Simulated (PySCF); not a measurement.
Structure elucidation problem

The spectra below were simulated for a compound C6H7ClO2Si.

1H NMR (400 MHz, computed): δ 7.73 (s, 1H), 4.46 (s, 3H), 2.63 (s, 3H).

13C{1H} NMR (computed): δ 173.2 (C), 162.8 (C), 150.0 (C), 138.7 (CH), 115.9 (C), 17.0 (CH3).

[PySCF 2.14.0 with density-fitted response routines: GFN2-xTB structure; NMR shieldings at PBE0/pcSseg-1/GIAO; no solvent model; single conformer; fast rotation and ring inversion assumed for equivalent nuclei; non-relativistic Hamiltonian]

Scale: 1H (σ = 31.72 ppm), 13C (σ = 186.93 ppm) against TMS (reference shieldings calculated alike).

Problem. What is the structure?

Solution. 
- The formula gives 4 degrees of unsaturation (1 ring in the answer).
- 6 carbon signals for 6 carbons: no two carbons are equivalent.
- Carbon types of the structure: 4 × C, 1 × CH, 1 × CH3, leaving 3 H on heteroatoms.
- δC 173.2, 150.0: substituted aromatic carbon next to the ring oxygen.
- δC 162.8: carbonyl carbon.
- δC 138.7: aromatic CH; the aromatic region.
- δC 115.9: substituted aromatic carbon.
- δC 17.0: methyl carbon on an aromatic ring; aliphatic region, no heteroatom directly attached.
- δH 7.73: hydrogen on an aromatic CH; ring current plus the deshielding of an ortho carbonyl group.
- δH 2.63: hydrogen on a methyl carbon on an aromatic ring; benzylic-type position, deshielded by the ring.

These data were computed for `Cc1oc(C(=O)Cl)cc1[SiH3]`.

The data come from this structure; uniqueness wasn't tested.

Carbons that carry Cl, above all several Cl atoms, come out too deshielded, partly because spin–orbit coupling is missing. Shifts are as computed. Against solution values, carbons near 30 ppm lie about +3 ppm off and those near 130 ppm about +5 ppm; carbons on Cl a further +6 ppm. Of 1211 compounds with measured shifts, 218 miss one by over three times the rms of a fit or turn the order of signals round; such compounds aren't used in these exercises. No couplings were computed; multiplicities are counted from neighbouring protons, with m where these are inequivalent, close in shift, in a saturated or five-membered ring or joined by F or P, and br s for small geminal =CH2 splittings.

Timing: the PBE0/pcSseg-1 NMR shielding run behind this (17 atoms in its input) needed 58 s of wall time on one thread of Arm Neoverse V1, with a peak memory of 0.93 GiB. The host was shared with other jobs.
